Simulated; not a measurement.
`O[Si]([SiH3])(S)Cl` + `CNCF` → `O[SiH](S)Cl` + `CN([SiH3])CF`  (formal exchange of groups at the Si–Si bond)

Gas-phase electronic energies from the program, PBE0-D4/def2-TZVP geometries. CBS: MP2 limit from def2 TZ/QZ plus the TZ coupled-cluster correction, frozen cores. Functionals use def2-TZVPP. One conformer a species, not always the lowest.

`O[Si]([SiH3])(S)Cl`:

Cartesian coordinates in Å:
```
O -1.924 -0.487 0.359
Si -0.458 -0.345 -0.350
Si 0.764 1.245 0.837
S 0.435 -2.288 -0.374
Cl -0.629 0.291 -2.309
H -2.535 -1.138 0.004
H 0.091 2.569 0.779
H 2.109 1.344 0.212
H 0.905 0.810 2.250
H 1.242 -2.002 -1.409
```

`CNCF`:

Z-matrix (Å, degrees):
```
C
N 1 1.449
H 1 1.096 2 113.8
H 1 1.093 2 109.0 3 120.6
H 1 1.091 2 109.5 3 -121.9
C 2 1.397 1 116.4 3 -64.1
H 2 1.010 1 112.3 3 66.8
F 6 1.411 2 113.7 1 63.1
H 6 1.092 2 110.4 1 -177.9
H 6 1.093 2 110.2 1 -55.3
```

`O[SiH](S)Cl`:

Cartesian coordinates in Å:
```
O 1.363 0.677 0.724
Si 0.270 0.091 -0.329
S -1.677 0.533 0.405
Cl 0.428 -1.942 -0.574
H 1.287 0.418 1.645
H 0.582 0.715 -1.625
H -2.253 -0.492 -0.245
```

`CN([SiH3])CF`:

Cartesian coordinates in Å:
```
C 0.985 -1.092 -0.107
N -0.033 -0.063 -0.215
Si -1.377 -0.078 0.880
C 0.361 1.113 -0.868
F 1.230 1.899 -0.093
H 1.784 -0.826 0.593
H 0.534 -2.028 0.231
H 1.436 -1.276 -1.088
H -1.015 0.205 2.298
H -1.985 -1.433 0.835
H -2.331 0.956 0.407
H 0.916 0.884 -1.784
H -0.505 1.740 -1.089
```

```json
{"level": "PBE-D4", "ΔE (kJ/mol)": "-19.9"}
{"level": "SCS-MP2/def2-TZVPP", "ΔE (kJ/mol)": "-51.6"}
```

Problem. What does CCSD(T)/CBS give? (An estimate is asked.)

Solution. The calculation gave: -41.1 kJ/mol. The listed levels differ from it by 21.2, -10.5 kJ/mol.

Largest T1 diagnostic among the species: 0.012.

From PBE to PBE0 (25 % exact exchange), in def2-TZVPP and without D4, ΔE moves by −6.3 kJ/mol.

CCSD(T)/CBS has its own doubt, a few kJ/mol and more with outer-core shells, so smaller differences from it don't rank the levels.

Wall times of runs on species here (7 to 13 atoms): PBE-D4/def2-TZVPP single point (4 runs), 2.2 to 3.3 s each; PBE0-D4/def2-TZVPP single point (4 runs), 2.5 to 4.8 s each; PBE0-D4/def2-TZVP relaxation (4 runs), 18 to 49 s each; PBE0-D4/def2-TZVP vibrational analysis (3 runs), 1.8 to 2.2 min each; CCSD(T)/def2-TZVPP single point (4 runs), 72 s to 4.8 min each. They ran on 2 to 4 threads of AMD EPYC 7B13 or Arm Neoverse V1 (where recorded). Some hosts were shared with other jobs. The program was a development build.
